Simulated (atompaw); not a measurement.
How hard is this Pa (Z = 91) PAW (atompaw) potential?

| Property | Result |
| --- | --- |
| Element | protactinium (Pa) |
| Generator | atompaw 4.2.0.5 |
| Type | PAW |
| Functional | LDA (PW92) |
| Relativity | scalar-relativistic |
| Frozen core | [Xe] 4f14 5d10 |
| Valence charge | 13 |
| Reference configuration | 5f2 6s2 6p6 6d2 7s1 7p0 |
| Partial waves | 6s (bound): rc 2.15 bohr; 7s (bound): rc 3.00 bohr; 6p (bound): rc 2.55 bohr; 7p (bound, empty): rc 3.00 bohr; 6d (bound): rc 3.00 bohr; 6d channel at 0.65 Ry: rc 3.00 bohr; 5f (bound): rc 3.00 bohr; 5f channel at 2.4 Ry: rc 1.25 bohr |
| Local potential | bessel scheme, radius 2.35 bohr |
| Core correction | smooth core density matched at 1.70 bohr |
| Augmentation charge | sinc compensation charge, radius 2.90 bohr; PAW radius 3.00 bohr; waves and projectors: custom polynom2 7 10 vanderbiltortho |

The pseudo-atom Hamiltonian at the reference potential is diagonalised in spherical Bessel functions j_l(qr) that vanish at 20 bohr, with q² up to the cutoff. All-electron valence levels (Ry): 6s -3.3139, 7s -0.2960, 6p -1.6000, 7p -0.0829, 6d -0.1516, 5f -0.1282.

Problem. How do the lowest levels (Ry) of each channel move with the cutoff, and are there ghosts?

Solution.

```
cutoff (Ry)     s #1     s #2     p #1     p #2    p #3     d #1    d #2     f #1    f #2  Σ f·Δε (mRy)
          8  -3.3112  -0.2954  -1.4538  -0.0812  0.0504  -0.1418  0.0486  -0.1176  0.0920         923.5
         12  -3.3121  -0.2956  -1.5836  -0.0824  0.0501  -0.1497  0.0478  -0.1202  0.0919         121.7
         15  -3.3131  -0.2958  -1.5905  -0.0825  0.0500  -0.1498  0.0478  -0.1253  0.0919          67.7
         21  -3.3139  -0.2959  -1.5943  -0.0827  0.0499  -0.1511  0.0476  -0.1262  0.0919          38.7
         25  -3.3139  -0.2959  -1.5979  -0.0827  0.0499  -0.1512  0.0476  -0.1273  0.0918          14.7
         35  -3.3139  -0.2959  -1.5989  -0.0828  0.0498  -0.1515  0.0476  -0.1278  0.0918           7.6
         45  -3.3139  -0.2959  -1.5995  -0.0828  0.0498  -0.1515  0.0476  -0.1280  0.0918           3.0
         50  -3.3139  -0.2959  -1.5996  -0.0828  0.0498  -0.1516  0.0476  -0.1281  0.0918           2.6
         60  -3.3139  -0.2960  -1.5998  -0.0828  0.0498  -0.1516  0.0476  -0.1281  0.0918           1.1
         70  -3.3139  -0.2960  -1.5998  -0.0828  0.0498  -0.1516  0.0476  -0.1281  0.0918           0.9
         90  -3.3139  -0.2960  -1.5999  -0.0828  0.0498  -0.1516  0.0476  -0.1282  0.0918           0.3
        400  -3.3139  -0.2960  -1.5999  -0.0828  0.0498  -0.1516  0.0476  -0.1282  0.0917           0.0
```

Result: no extra level below or beside the all-electron valence levels (s, p, d, f tested); 10 mRy is reached at 35 Ry and 1 mRy at 70 Ry.

Run time: the atompaw run behind this needed 10 s of wall time on one thread (processor not recorded).
